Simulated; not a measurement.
Reaction (formal exchange of groups at a C–B bond): `CB(N)CCl` + `CSC=O` → `CSC(=O)CCl` + `CBN`

Computed with an electronic-structure code on PBE0-D4/def2-TZVP structures; ΔE is electronic, products minus reactants. CBS: MP2 limit from def2 TZ/QZ plus the TZ coupled-cluster correction, frozen cores. Functionals use def2-TZVPP. Each species was taken in one conformer, which may not be the lowest.

| level | ΔE (kcal/mol) |
| --- | --- |
| r2SCAN-D4 | 6.4 |
| ωB97X-V | 6.1 |
| PBE | 6.4 |
| MP2/def2-TZVPP | 5.8 |

**Question.** What does CCSD(T)/CBS give? (An estimate is asked.)

**Answer.** Computed: +6.4 kcal/mol. The listed levels differ from it by 0.0, -0.3, 0.0, -0.6 kcal/mol.

Largest T1 diagnostic among the species: 0.016.

CCSD(T)/CBS has its own doubt, a few kJ/mol and more with outer-core shells, so smaller differences from it don't rank the levels.

Wall-clock times of runs on species here: PBE0-D4/def2-TZVP vibrational analysis (3 runs), 65 s to 3.3 min each. They ran on 2 to 4 threads of Arm Neoverse V1 or Arm Neoverse V2 (where recorded). Some shared hosts; development build.
